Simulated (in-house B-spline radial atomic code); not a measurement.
**Ionising Th IX (Th8+) with different functionals**

Computed with an all-electron radial atomic-structure program (B-spline basis): four-component Dirac-Coulomb Hamiltonian, Fermi nucleus of rms radius 5.7848 fm, spin-restricted, spherical fractional occupations for the functionals, and exact exchange of hybrids averaged over the configuration. The ionisation energy is the difference of two self-consistent energies, [Xe] 4f14 5d10 6s2 6p2 → [Xe] 4f14 5d10 6s2 6p1, without Breit or QED terms; ε is the level of the shell that loses the electron (mean over j). The electron is taken from both j subshells in proportion to 2j + 1, so the result is a j average, not the step between ground levels.

```csv
method,rung,ΔSCF (eV),-ε(6p) (eV)
B97-1,global hybrid,?,?
BHandHLYP,global hybrid,?,?
wB97X,range-separated hybrid,112.90,110.58
CAM-B3LYP,range-separated hybrid,113.25,109.74
```

**Question.** What does B97-1 give?

**Answer.** ΔSCF 112.91 eV, and -ε(6p) = 107.67 eV.

**Question.** What does BHandHLYP give?

**Answer.** ΔSCF 113.02 eV, and -ε(6p) = 109.76 eV.

**Question.** Among the functionals, which spreads more, the ΔSCF values or the orbital energies?

**Answer.** The orbital energies: ΔSCF values span about 0.35 eV and the orbital energies 2.91 eV; here energy differences depend much less on the functional than eigenvalues do.

**Question.** How do they compare with the NIST value?

**Answer.** NIST lists 118 eV ± 2.2 (tabulated theory, ground level to ground level). Errors run from -5.10 to -4.75 eV. The correlated functionals all miss on the same side by more than they spread, so the cause is common to them (Breit-QED terms, spin polarisation, the choice among j levels, multiplet and fine-structure energies, or a listed next ion that isn't the cheapest removal here) and closeness doesn't rank the functionals.

Time and hardware: 4 timed runs behind this needed 2.9 to 10 s of wall time each, on one thread (processor not recorded).
